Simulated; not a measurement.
Mulliken charges of C2H4F2OSi (`F[C@@H]1CO[Si@H]1F`) from ωB97M-V/def2-TZVPP (PBE0-D4/def2-TZVP geometry).

```tsv
atom	x (Å)	y (Å)	z (Å)	charge (e)
F1	1.184	0.487	1.584	-0.226
C2	0.023	0.261	0.869	-0.039
C3	-0.017	-1.127	0.203	0.020
O4	-0.090	-0.772	-1.203	-0.387
Si5	-0.015	0.853	-0.926	0.663
F6	-1.317	1.630	-1.398	-0.300
H7	-0.830	0.467	1.518	0.100
H8	-0.889	-1.727	0.470	0.097
H9	0.899	-1.685	0.410	0.112
H10	1.136	1.562	-1.523	-0.041
```

Problem. By hand: the dipole of these point charges (1 e Å = 4.8032 D).

Solution. Σ q r = (0.036, -0.141, 0.189) e Å, of length 0.239 e Å = 1.15 D.

Problem. How does the dipole of the full density compare? (Estimate.)

Solution. The program gave: (-0.047, -0.075, 0.174) e Å, 0.94 D; the point charges give 1.22 times that, at 26° from its direction.

Point charges leave out the atoms' own dipoles, such as those of lone pairs, and Mulliken's split depends on the basis, so the two needn't agree.

Wall-clock times of runs on this molecule (10 atoms): PBE0-D4/def2-TZVPP single point, 2 s; wB97M-V/def2-TZVPP single point, 7 s; PBE0-D4/def2-TZVP relaxation, 20 s. They ran on 4 threads of Intel Xeon Platinum 8488C. The hosts were shared, and the program was a development build.
